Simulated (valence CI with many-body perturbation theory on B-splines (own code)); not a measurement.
## Th⁶⁹⁺ in three bases

Computed by relativistic CI+MBPT: three valence electrons over a frozen Dirac-Fock core [Ar], a basis of 7 s, 7 p, 8 d, 6 f, 4 g, 1 h functions for each j, with the one-electron correlation potential Σ1, the two-electron term Σ2, the three-electron term Σ3, Breit, model QED; selected CI, second order for the rest, scaled by the run's own slope (own B-spline code, finite nucleus).

No measured spectrum was set against this ion. As an estimate, large intervals hold to a few tenths of a per cent, small ones and those within an open d or f shell to about a per cent. The list stops below the first excitations out of the core. Only levels of the ground parity were solved; by the run's estimate the other parity begins above the list, which can be wrong where configurations are misplaced.

The reference run has the lowest level (3d3/2^3) J=3/2 and an ionisation energy of 8354.66 eV. Its largest variational space holds 4344 state functions.

Levels are named by their leading jj configuration (3d3/2^4 stands for four electrons in 3d with j = 3/2), which in mixed levels can hold well under half, so a name can repeat and another be missing. Letters in brackets count levels of one name in rising energy.

Changed runs:
A. basis 6 s, 6 p, 5 d, 5 f, 1 g
B. basis 5 s, 5 p, 4 d, 4 f

Excitation energies of the reference run in cm⁻¹, and shifts in cm⁻¹:

```json
{"Level": "(3d3/2^2 3d5/2) J=5/2 [a]", "Reference": "1410480", "A": "-254", "B": "-454"}
{"Level": "(3d3/2^2 3d5/2) J=3/2", "Reference": "1472360", "A": "-152", "B": "-157"}
{"Level": "(3d3/2^2 3d5/2) J=9/2", "Reference": "1501640", "A": "+87", "B": "+291"}
{"Level": "(3d3/2^2 3d5/2) J=7/2", "Reference": "1513580", "A": "+35", "B": "+157"}
{"Level": "(3d3/2^2 3d5/2) J=1/2", "Reference": "1528430", "A": "-4.1", "B": "+153"}
{"Level": "(3d3/2^2 3d5/2) J=5/2 [b]", "Reference": "1787430", "A": "+294", "B": "+704"}
{"Level": "Ionisation energy (eV)", "Reference": "8354.66", "A": "-0.07", "B": "-0.11"}
```

Run times: 3 timed runs behind this took 12 to 14 s of wall time each, on one thread of Arm Neoverse V2. The hosts were shared with other jobs.
